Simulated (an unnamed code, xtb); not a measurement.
**C2H8O2Si: which of two isomers lies lower**

Structure a is `C[Si@@H](O)CO`, a singlet and structure b is `C[SiH2]C(O)O`, a singlet. Both are isolated molecules in the gas phase, relaxed with r2SCAN-D4/def2-SVP; the shapes shown needn't be the lowest conformers.

a (Å):

```
atom    x (Å)    y (Å)    z (Å)
   C   1.8250   0.2065   1.9526
   C  -1.1639  -0.8369   1.6191
   O   0.4798  -0.1750  -0.5684
   O  -2.1666  -0.8564   0.5838
  Si   0.2211   0.3077   1.0111
   H   1.7024   0.5476   2.9933
   H   2.5924   0.8412   1.4810
   H   2.2075  -0.8265   1.9683
   H  -0.3242   1.7080   1.0587
   H  -0.3386  -0.5389  -0.9400
   H  -0.7912  -1.8731   1.6995
   H  -1.5970  -0.5879   2.6084
   H  -2.6211  -0.0031   0.6113
```

b (Å):

```xyz
13

C    -0.0410    2.5070   -0.5170
C    -1.5877    0.9620    1.6578
O    -2.8074    0.9224    2.3541
O    -0.4750    1.0556    2.5331
Si   -1.6359    2.4649    0.4703
H     0.8188    2.4364    0.1682
H     0.0159    1.6590   -1.2182
H     0.0559    3.4355   -1.1010
H    -2.8342    2.4143   -0.4215
H    -1.7324    3.6706    1.3548
H    -1.4068    0.0189    1.1010
H    -2.7982    0.1303    2.9131
H    -0.5867    1.8781    3.0345
```

Runs give these differences E(b) − E(a): GFN2-xTB +1.202 eV; HF/STO-3G +0.457 eV (at GFN2-xTB geometries); r2SCAN-D4/def2-SVP//GFN2-xTB +1.229 eV.

Estimate E(b) − E(a) at the level CCSD(T)/def2-SVP + ΔMP2/def2-TZVPP.

Calculated at CCSD(T)/def2-SVP + ΔMP2/def2-TZVPP: E(b) − E(a) = +1.523 eV, so structure a lies lower.

How the difference moves with the method:

```tsv
level	geometry	E(b) − E(a) (eV)	departure from the last row (eV)	job, with rough time for the two
GFN2-xTB	GFN2-xTB	+1.202	−0.321	optimisation
HF/STO-3G	GFN2-xTB	+0.457	−1.066	single point, 0.58 s
r2SCAN-D4/def2-SVP//GFN2-xTB	GFN2-xTB	+1.229	−0.294	single point, 4 s
r2SCAN-D4/def2-SVP	r2SCAN-D4/def2-SVP	+1.283	−0.240	optimisation, 53 s
HF/def2-SVP	r2SCAN-D4/def2-SVP	+1.317	−0.206	part of the CCSD(T) run
MP2/def2-SVP	r2SCAN-D4/def2-SVP	+1.351	−0.172	part of the CCSD(T) run
CCSD(T)/def2-SVP	r2SCAN-D4/def2-SVP	+1.264	−0.259	single point
CCSD(T)/def2-SVP + ΔMP2/def2-TZVPP	r2SCAN-D4/def2-SVP	+1.523		single point, 37 s
```

As drawn, b has 1 C–O, 1 Si–H in place of 1 O–Si, 1 C–H.

None of the levels shown reverses the order. The largest departure from CCSD(T)/def2-SVP + ΔMP2/def2-TZVPP is that of HF/STO-3G, 1.066 eV. The last row adds to CCSD(T) the change of the MP2 difference between the two basis sets, here +0.259 eV, a large step that makes the value less sure.

With thermal terms from frequencies at re-optimised GFN2-xTB minima (ideal gas, soft modes damped towards free rotors, one conformer each, 298.15 K, 1 atm): on the last row, ΔE + ΔZPE = +1.460, ΔH = +1.452, ΔG = +1.473 eV.

The correlated steps freeze 9 core orbitals. Mirror images aren't counted in ΔG. Programs: unnamed code, xtb 6.7.1; the last row on 2 threads of Intel(R) Xeon(R) Platinum 8259CL CPU @ 2.50GHz (Skylake/Cascade Lake) on a shared host.
